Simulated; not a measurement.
An input meant for the cluster Au2O (charge 0, singlet).

```yaml
crystal:
  periodic: [false, false, false]
  atoms:
    - {symbol: Au, position_ang: [-0.662203, 0.990674, 0.990848]}
    - {symbol: Au, position_ang: [0.252530, -0.448834, -1.461787]}
    - {symbol: Xx, position_ang: [0.409673, -0.541840, 0.470939]}
basis:
  gaussian: {orbitals: def2-SVPD, fitting: {mean_field: def2-universal-jkfit}, nuclear_model: gaussian}
hamiltonian: {xc: {name: PBE0}, dispersion: d3bjatm}
scf: {lower_state_search: light}
output: {forces: true}
```

```sh
$ dft run in.yaml --threads 2 --pin off --events-out ev --progress --plain --max-ram 4352MiB
```

**Question.** Predict how the program answers.

**Answer.** The input was rejected before any iteration. An element symbol is wrong.
```
Error: YAML parse error: error: line 6 column 16: `Xx` is not an element symbol (H … Og, case-exact)
 --> <input>:6:16
4 |     - {symbol: Au, position_ang: [-0.662203, 0.990674, 0.990848]}
5 |     - {symbol: Au, position_ang: [0.252530, -0.448834, -1.461787]}
6 |     - {symbol: Xx, position_ang: [0.409673, -0.541840, 0.470939]}
7 | basis:
8 |   gaussian: {orbitals: def2-SVPD, fitting: {mean_field: def2-universal-jkfit}, n…
```

Time and hardware: the run behind this (3 atoms in its input) lasted 0.05 s of wall time on 2 threads of Arm Neoverse V1. The host was shared with other jobs. The program was a development build.
